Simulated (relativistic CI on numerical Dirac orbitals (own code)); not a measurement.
## Line list: Forbidden lines, Es LIX

These numbers are calculated, not measured: Dirac-Coulomb-Breit CI, orbitals from a KLI potential per configuration, model QED (radiative potential, 1s self-energy scaled to tabulated hydrogen-like ionisation energies), unscaled Slater integrals (own radial code, finite nucleus).

Configurations in the expansion (outside the closed core [Ar] 3d10): 4s²4p⁶4d⁵, 4s²4p⁶4d⁴4f, 4s²4p⁵4d⁶, 4s4p⁶4d⁵4f, 4p⁶4d⁷, 4p⁵4d⁸, 4s²4p⁶4d³5s², 4s²4p⁶4d²4f5s², 4s4p⁶4d³4f5s². Double excitations out of closed p, d and f shells are left out; levels of such configurations are missing from the list, as are those of other unlisted configurations, and high levels can miss mixing partners.

```tsv
λ vac (Å)	Lower	Upper	Type	A (s⁻¹)	gf	Branching (%)
119.70	4s²4p⁶4d⁵ ²D5/2 [1]	4s²4p⁶4d⁵ ²D3/2 [10]	M1	3.25e+05	2.79e-06	92.5
130.13	4s²4p⁶4d⁵ ⁴D3/2 [4]	4s²4p⁶4d⁵ ⁴P1/2 [23]	M1	2.34e+06	1.19e-05	43.8
133.62	4s²4p⁶4d⁵ ⁶S5/2 [2]	4s²4p⁶4d⁵ ⁴P3/2 [17]	M1	2.82e+06	3.02e-05	25.2
134.46	4s²4p⁶4d⁵ ⁴G7/2 [3]	4s²4p⁶4d⁵ ⁴F5/2 [21]	M1	2.30e+06	3.74e-05	29.5
134.95	4s²4p⁶4d⁵ ²D5/2 [1]	4s²4p⁶4d⁵ ²F7/2 [8]	M1	1.22e+05	2.67e-06	99.0
135.71	4s²4p⁶4d⁵ ⁴D3/2 [4]	4s²4p⁶4d⁵ ²D3/2 [22]	M1	6.39e+05	7.06e-06	21.4
136.18	4s²4p⁶4d⁵ ⁴D3/2 [4]	4s²4p⁶4d⁵ ⁴F5/2 [21]	M1	1.15e+06	1.92e-05	14.8
138.10	4s²4p⁶4d⁵ ⁴G7/2 [3]	4s²4p⁶4d⁵ ²H9/2 [19]	M1	1.03e+06	2.95e-05	14.7
140.04	4s²4p⁶4d⁵ ²H11/2 [5]	4s²4p⁶4d⁵ ²H9/2 [19]	M1	1.30e+06	3.83e-05	18.6
142.07	4s²4p⁶4d⁵ ⁶S5/2 [2]	4s²4p⁶4d⁵ ⁴D7/2 [12]	M1	1.76e+06	4.27e-05	24.8
142.88	4s²4p⁶4d⁵ ²G9/2 [6]	4s²4p⁶4d⁵ ²G7/2 [20]	M1	1.27e+06	3.10e-05	55.8
143.73	4s²4p⁶4d⁵ ⁴G7/2 [3]	4s²4p⁶4d⁵ ²F5/2 [18]	M1	2.17e+06	4.04e-05	33.6
143.74	4s²4p⁶4d⁵ ²S1/2 [9]	4s²4p⁶4d⁵ ⁴P1/2 [23]	M1	2.73e+06	1.69e-05	51.0
145.30	4s²4p⁶4d⁵ ²D5/2 [7]	4s²4p⁶4d⁵ ²D3/2 [22]	M1	1.82e+06	2.31e-05	61.0
145.61	4s²4p⁶4d⁵ ²G9/2 [6]	4s²4p⁶4d⁵ ²H9/2 [19]	M1	3.99e+06	1.27e-04	57.0
145.70	4s²4p⁶4d⁵ ⁴D3/2 [4]	4s²4p⁶4d⁵ ²F5/2 [18]	M1	9.18e+05	1.75e-05	14.2
145.84	4s²4p⁶4d⁵ ²D5/2 [7]	4s²4p⁶4d⁵ ⁴F5/2 [21]	M1	2.28e+05	4.37e-06	2.9
146.79	4s²4p⁶4d⁵ ⁴D3/2 [4]	4s²4p⁶4d⁵ ⁴P3/2 [17]	M1	5.50e+06	7.11e-05	49.2
148.58	4s²4p⁶4d⁵ ⁴D3/2 [4]	4s²4p⁶4d⁵ ⁴D1/2 [16]	M1	5.98e+06	3.96e-05	67.3
148.67	4s²4p⁶4d⁵ ²D5/2 [1]	4s²4p⁶4d⁵ ⁴D3/2 [4]	M1	5.95e+06	7.89e-05	100.0
149.28	4s²4p⁶4d⁵ ²H11/2 [5]	4s²4p⁶4d⁵ ²I13/2 [15]	M1	9.20e+05	4.30e-05	99.4
150.17	4s²4p⁶4d⁵ ²F7/2 [8]	4s²4p⁶4d⁵ ⁴F5/2 [21]	M1	2.37e+06	4.81e-05	30.4
150.57	4s²4p⁶4d⁵ ²S1/2 [9]	4s²4p⁶4d⁵ ²D3/2 [22]	M1	3.56e+05	4.84e-06	11.9
150.77	4s²4p⁶4d⁵ ²D5/2 [1]	4s²4p⁶4d⁵ ⁴G7/2 [3]	M1	2.88e+06	7.84e-05	99.8
151.56	4s²4p⁶4d⁵ ⁴G7/2 [3]	4s²4p⁶4d⁵ ⁴G9/2 [14]	M1	2.47e+06	8.51e-05	52.0
151.65	4s²4p⁶4d⁵ ²F7/2 [8]	4s²4p⁶4d⁵ ²G7/2 [20]	M1	7.52e+05	2.08e-05	33.1
152.46	4s²4p⁶4d⁵ ⁶S5/2 [2]	4s²4p⁶4d⁵ ⁶S5/2 [11]	M1	1.10e+07	2.29e-04	90.5
153.90	4s²4p⁶4d⁵ ²H11/2 [5]	4s²4p⁶4d⁵ ⁴G9/2 [14]	M1	1.58e+06	5.63e-05	33.4
154.72	4s²4p⁶4d⁵ ²F7/2 [8]	4s²4p⁶4d⁵ ²H9/2 [19]	M1	6.58e+05	2.36e-05	9.4
154.77	4s²4p⁶4d⁵ ⁴G7/2 [3]	4s²4p⁶4d⁵ ⁴D7/2 [12]	M1	2.54e+06	7.31e-05	35.8
156.07	4s²4p⁶4d⁵ ²H11/2 [5]	4s²4p⁶4d⁵ ⁴G11/2 [13]	M1	4.05e+06	1.78e-04	85.5
156.81	4s²4p⁶4d⁵ ²D5/2 [7]	4s²4p⁶4d⁵ ²F5/2 [18]	M1	2.28e+06	5.05e-05	35.4
158.08	4s²4p⁶4d⁵ ²D5/2 [7]	4s²4p⁶4d⁵ ⁴P3/2 [17]	M1	1.94e+06	2.91e-05	17.4
161.82	4s²4p⁶4d⁵ ²F7/2 [8]	4s²4p⁶4d⁵ ²F5/2 [18]	M1	6.70e+05	1.58e-05	10.4
163.02	4s²4p⁶4d⁵ ²G9/2 [6]	4s²4p⁶4d⁵ ⁴G11/2 [13]	M1	6.85e+05	3.28e-05	14.5
164.26	4s²4p⁶4d⁵ ²G9/2 [6]	4s²4p⁶4d⁵ ⁴D7/2 [12]	M1	1.60e+06	5.18e-05	22.5
164.33	4s²4p⁶4d⁵ ²S1/2 [9]	4s²4p⁶4d⁵ ⁴P3/2 [17]	M1	6.17e+05	9.99e-06	5.5
165.16	4s²4p⁶4d⁵ ²D5/2 [1]	4s²4p⁶4d⁵ ⁶S5/2 [2]	M1	6.50e+06	1.59e-04	100.0
166.57	4s²4p⁶4d⁵ ²S1/2 [9]	4s²4p⁶4d⁵ ⁴D1/2 [16]	M1	2.19e+06	1.83e-05	24.7
167.18	4s²4p⁶4d⁵ ⁴G7/2 [3]	4s²4p⁶4d⁵ ⁶S5/2 [11]	M1	7.70e+05	1.94e-05	6.4
169.85	4s²4p⁶4d⁵ ⁴D3/2 [4]	4s²4p⁶4d⁵ ⁶S5/2 [11]	M1	3.41e+05	8.85e-06	2.8
170.04	4s²4p⁶4d⁵ ²D5/2 [7]	4s²4p⁶4d⁵ ⁴D7/2 [12]	M1	1.12e+06	3.90e-05	15.8
171.82	4s²4p⁶4d⁵ ²F7/2 [8]	4s²4p⁶4d⁵ ⁴G9/2 [14]	M1	6.19e+05	2.74e-05	13.0
174.98	4s²4p⁶4d⁵ ²D3/2 [10]	4s²4p⁶4d⁵ ⁴F5/2 [21]	M1	1.70e+06	4.67e-05	21.8
191.01	4s²4p⁶4d⁵ ²D3/2 [10]	4s²4p⁶4d⁵ ²F5/2 [18]	M1	3.39e+05	1.11e-05	5.3
```

Terms are leading LS components. Brackets give the number of a level in order of energy, since labels repeat. The list gives strong lines, with weight on those to low levels, among the lowest 200 of 1946 levels, so that lines to higher ones, which can be the strongest, are missing. Levels whose partners in the same complex of configurations lie outside the list can be far off, and so can their lines. Rates are taken at the computed energies, electric ones in the length gauge.

At this charge energies of transitions that change n are usually good to better than 1 %, and those within a shell (Δn = 0) to a few per cent.

Question: From the table, what is the radiative lifetime of 4s²4p⁶4d⁵ ⁴F5/2?

Answer: The listed rates from this level add up to about 7.75e+06 s⁻¹, 99 % of its decay; with all channels τ = 1.28e-07 s.

LS names give the leading component of a level, which can be under half, so a name can repeat, a term be missing and a line seem to break the LS rules.

The calculation behind this took 1.4 s on one thread of Intel Xeon Platinum 8375C (Ice Lake). The host was shared with other jobs, which can slow a run.
